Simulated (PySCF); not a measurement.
Compound: C7H6F3O (charge +1).
Z-matrix (Å and degrees, GFN2-xTB geometry), rows numbered from 1:
```
C 
C   1  1.4699
C   2  1.3993  1  124.67
C   3  1.3818  2  119.29  1   179.99
C   4  1.4049  3  119.31  2     0.03
C   5  1.3704  4  117.33  3    -0.05
C   6  1.5357  5  122.94  4  -179.57
F   7  1.3293  6  109.97  5   -53.87
F   7  1.3306  6  109.86  5    65.00
F   7  1.3224  6  110.97  5  -174.57
O   2  1.3167  1  115.73  3   179.96
H   1  1.0916  2  110.44  3   -58.41
H   1  1.0875  2  110.82  3  -179.84
H   1  1.0916  2  110.47  3    58.77
H   3  1.0796  2  119.45  1     0.02
H   4  1.0806  3  120.87  2  -179.97
H   5  1.0795  4  121.90  3   179.88
```

NICS = −σ at a ghost point: NICS(0) at the centroid of the ring atoms, NICS(1) 1 Å to either side along the normal of their mean plane, zz for the tensor component along that normal. Level: GIAO PBE0/pcSseg-1 (PySCF, non-relativistic, gas phase) on the GFN2-xTB geometry, one conformer.

Ring bond lengths (Å), with Mayer bond orders in brackets: C2–C3 1.399 (1.34), C3–C4 1.382 (1.44), C4–C5 1.405 (1.32), C5–C6 1.370 (1.43), C6–O11 1.320 (1.11), O11–C2 1.317 (1.15).

Task: What do the NICS probes read (ppm)?

Result: 
```csv
ring,type,NICS(0),"NICS(1), two faces","NICS(1)zz, two faces",rms pucker (Å),"centre to ring atoms, mean (Å)"
C2–C3–C4–C5–C6–O11,6-membered ring with O; formal bonds all aromatic,-6.1,-9.6 / -9.6,-22.1 / -22.1,0.00,1.37
```

Task: What do they say, and how far can they be read as aromaticity?

Result: 
- C2–C3–C4–C5–C6–O11: mean NICS(1)zz -22.1 ppm, shielded. The ring is flat and has no four-coordinate atom; by the NICS criterion it is aromatic.

Task: What does the geometric index give? Use HOMA with the parameters of Krygowski (1993).

Result: 
- C2–C3–C4–C5–C6–O11: HOMA 0.82; the largest term is that of C6–O11, α(R − Ropt)² = 0.48. The geometric and the magnetic index point the same way.

Hardware: one thread of an Arm Neoverse V1, shared host with 32 logical CPUs at a one-minute load of 23. Cost: 46 s of wall time, 0.96 GiB resident at most. This is the whole shielding run at PBE0/pcSseg-1, SCF included.
